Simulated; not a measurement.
Results at the PBE0-D4/def2-TZVP geometry: HOMO–LUMO gap (PBE/def2-TZVPP) 3.03 eV; HOMO–LUMO gap (B3LYP/def2-TZVPP) 4.31 eV; size of the dipole moment (PBE/def2-TZVPP) 1.73 D.

Each molecule was computed in one conformer, which needn't be the lowest.

(1) Which molecule gave them?
A. `[CH3][Ga]([SiH3])[GeH]([CH3])[SiH3]`
B. `Cl[SiH2][SiH]1CO1`
C. `C=C=C([SiH3])[SiH3]`
D. `BC(F)OC#C`

Answers

(1) A. The others give `Cl[SiH2][SiH]1CO1`: 4.30, 5.93, 0.49; `BC(F)OC#C`: 2.84, 4.65, 1.58; `C=C=C([SiH3])[SiH3]`: 4.71, 6.36, 0.60.

B3LYP here is the variant with VWN-RPA as its local correlation; programs differ in this.

Wall time of a run on species here: PBE0-D4/def2-TZVP vibrational analysis, 3.4 min. It ran on 4 threads of Arm Neoverse V2. Shared host; development build.
